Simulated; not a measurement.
Results of a calculation; reference values are marked as such.
Fractional charge and spin in the 7p shell of tennessine: the spin-up occupation runs from 2 to 3 and the spin-down occupation from 1 to 2; the fullest corner is Ts, [Rn] 5f14 6d10 7s2 7p(up 3, down 2). Level of theory: scalar-relativistic Kohn-Sham, PBE, spin-polarised, spherical densities, finite nucleus; Fermi nuclear charge, rms radius of each element as measured or else 0.836 A^(1/3) + 0.57 fm (a radial shooting solver on a logarithmic mesh with Libxc functionals). Energy (eV) above the fullest corner. The planes named below are the two flat planes that join the four corners, with an edge along up + down = one added electron.

down \ up       2    2.25     2.5    2.75      3
1          26.960  21.789  17.111  12.919  9.203
1.25       21.963  17.321  13.162   9.478  6.259
1.5        17.447  13.325   9.674   6.486  3.751
1.75       13.406   9.792   6.637   3.933  1.669
2           9.831   6.713   4.043   1.809  0.000

Corners above the fullest one (they belong to Ts+ and the next ion): (up 3, down 1) 9.203 eV, (up 2, down 2) 9.831 eV, (up 2, down 1) 26.960 eV. With half an added electron in each spin the energy lies 0.157 eV from the planes, and with half an added electron in spin up alone -0.970 eV. The planes are only a guide here: the flat-plane condition holds for ground states with one frontier orbital, while this shell is degenerate and averaged over m.

Cost: 25 timed runs behind this needed 0.36 to 0.41 s of wall time each (median 0.38 s), on one thread of AMD EPYC 7R43. The hosts were shared, so the times are rough.
